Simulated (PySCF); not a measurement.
**Electron correlation in No⁷⁷⁺ (nobelium, charge +77)**

Starting occupation: [Ar] 3d7, 3d3/2 with m_j = -3/2, -1/2, +1/2, +3/2, 3d5/2 with m_j = +1/2, +3/2, +5/2. All numbers are calculated (PySCF 2.14, X2C-1e with screened-nucleus spin-orbit coupling, Gaussian nucleus, in an even-tempered Gaussian basis (15 s from 31 bohr⁻², ratio 2.8; 13 p from 40 bohr⁻², ratio 2.8; 8 d from 40 bohr⁻², ratio 2.8; 3 f from 130 bohr⁻², ratio 3)). Frozen: [Ne]; 15 electrons correlated; the 70 highest virtual spinors left out.

MP2 pair energies summed by pair of shells (mhartree):

```
       pair  energy  share (%)
3d3/2-3d5/2  -93.23       17.0
3d3/2-3p3/2  -86.32       15.8
3d5/2-3p3/2  -82.59       15.1
3d3/2-3d3/2  -58.51       10.7
3p3/2-3p3/2  -42.53        7.8
3p1/2-3p3/2  -31.01        5.7
3p3/2-3s1/2  -25.29        4.6
3d3/2-3p1/2  -24.44        4.5
3d3/2-3s1/2  -23.34        4.3
3d5/2-3d5/2  -20.01        3.7
3d5/2-3p1/2  -18.13        3.3
3d5/2-3s1/2  -15.97        2.9
3p1/2-3s1/2  -12.96        2.4
3p1/2-3p1/2   -7.36        1.3
3s1/2-3s1/2   -5.53        1.0
```

Total MP2 correlation energy: -547.23 mhartree.

At this charge the one-electron X2C treatment keeps the bare 1/r₁₂, with no two-electron picture change or Breit term. The effect here is smaller than on the frozen 1s shell.

The PySCF run behind this took 1.9 s of wall time on one thread of Arm Neoverse V1. The host was shared, so the time is rough. Work shared with other runs, such as the integrals, isn't counted.
